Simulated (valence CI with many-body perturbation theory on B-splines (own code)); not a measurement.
Values are calculated unless marked as measured or tabulated.
Ladder of approximations for Sg⁵⁵⁺

Level of theory: relativistic CI+MBPT: five valence electrons over a frozen Dirac-Fock core [Kr] 4d10, a basis of 7 s, 7 p, 7 d, 7 f, 4 g, 2 h functions for each j, with the one-electron correlation potential Σ1 (screened to all orders), the two-electron term Σ2, the three-electron term Σ3, Breit, model QED; selected single and double excitations, second order for the rest (own B-spline code, finite nucleus).

The last digits are not significant, and no measured levels were compared; by estimate large intervals hold to a few tenths of a per cent, small ones and those within an open d or f shell to about a per cent. Among the levels kept, up to 470 cm⁻¹ of a level comes from second order outside the variational space, and about a tenth of that is noise between levels of different J, which matters for small intervals. Only levels of the ground parity were solved; by the run's estimate the other parity begins above the list, which can be wrong where configurations are misplaced. The start configuration was taken from a lighter ion of the sequence.

Each rung adds one term. CI alone is the Dirac-Coulomb CI over the frozen core; QED comes last and gives the full result, which names the levels. Energies are above (4f5/2^5) J=5/2 on the same rung, in cm⁻¹.

Levels are named by their leading jj configuration (3d3/2^4 stands for four electrons in 3d with j = 3/2), which in mixed levels can hold well under half, so a name can repeat and another be missing. Letters in brackets count levels of one name in rising energy.

```tsv
Level	CI alone	+ Σ1	+ Σ2	+ Σ3	+ Breit	Full
(4f5/2^4 4f7/2) J=7/2 [a]	216999	218621	222871	223314	215513	216423
(4f5/2^4 4f7/2) J=5/2 [a]	230171	231798	235369	235637	228677	229583
(4f5/2^4 4f7/2) J=3/2 [a]	237886	239518	243263	243588	236854	237759
(4f5/2^4 4f7/2) J=1/2	258204	259888	263460	263353	255818	256745
(4f5/2^4 4f7/2) J=15/2	274004	275660	280032	279701	261722	262622
(4f5/2^4 4f7/2) J=9/2 [a]	277979	279713	282988	283326	271658	272604
(4f5/2^4 4f7/2) J=11/2 [a]	293018	294743	297398	297808	284591	285523
(4f5/2^4 4f7/2) J=13/2	302366	304111	306606	306586	290728	291666
(4f5/2^4 4f7/2) J=7/2 [b]	314578	316426	318091	318503	308182	309173
(4f5/2^4 4f7/2) J=9/2 [b]	341937	343802	343987	344401	332870	333858
(4f5/2^4 4f7/2) J=5/2 [b]	356563	358386	356887	358480	350720	351675
(4f5/2^4 4f7/2) J=11/2 [b]	374079	375977	374895	376134	363373	364365
(4f5/2^4 4f7/2) J=3/2 [b]	379106	380915	377320	379845	372288	373223
(4f5/2^3 4f7/2^2) J=9/2 [a]	467499	470694	478291	478857	463232	465005
(4f5/2^4 4f7/2) J=7/2 [c]	480981	483043	478106	479798	471732	472763
(4f5/2^3 4f7/2^2) J=5/2 [a]	477392	480658	488069	488270	474341	476151
(4f5/2^3 4f7/2^2) J=15/2 [a]	495171	498462	506977	507130	482847	484664
(4f5/2^3 4f7/2^2) J=7/2 [a]	490650	493814	499771	500371	486065	487807
(4f5/2^3 4f7/2^2) J=3/2 [a]	490016	493306	501031	501461	487291	489106
(4f5/2^3 4f7/2^2) J=11/2 [a]	496479	499800	507270	507753	488445	490280
(4f5/2^3 4f7/2^2) J=1/2	493336	496578	503880	504060	490977	492762
(4f5/2^3 4f7/2^2) J=13/2 [a]	506708	510044	517245	517585	495787	497624
(4f5/2^3 4f7/2^2) J=17/2 [a]	515595	518887	526972	527165	499834	501640
(4f5/2^3 4f7/2^2) J=5/2 [b]	517862	521063	525951	526535	512892	514640
(4f5/2^3 4f7/2^2) J=7/2 [b]	526748	530094	536791	537350	519876	521706
(4f5/2^3 4f7/2^2) J=9/2 [b]	532390	535704	540767	541425	523707	525517
(4f5/2^3 4f7/2^2) J=15/2 [b]	545811	549166	555655	555743	530424	532250
(4f5/2^3 4f7/2^2) J=19/2	554042	557408	564677	564885	532675	534504
(4f5/2^3 4f7/2^2) J=21/2	557223	560560	567917	568324	532837	534648
(4f5/2^3 4f7/2^2) J=3/2 [b]	539546	542831	547540	548030	533952	535736
(4f5/2^3 4f7/2^2) J=9/2 [c]	543870	547239	553528	554039	535132	536968
```

How does the ionisation energy move along the ladder, and which term matters most?

CI alone 3245.6, + Σ1 3249.5, + Σ2 3264.6, + Σ3 3264.7, + Breit 3262.6, + QED 3262.9 eV. The largest step is Σ2, 15.1 eV.

Run time: the run behind this needed 7.7 min of wall time on one thread of Arm Neoverse V2. The host was shared with other jobs, which can slow a run.
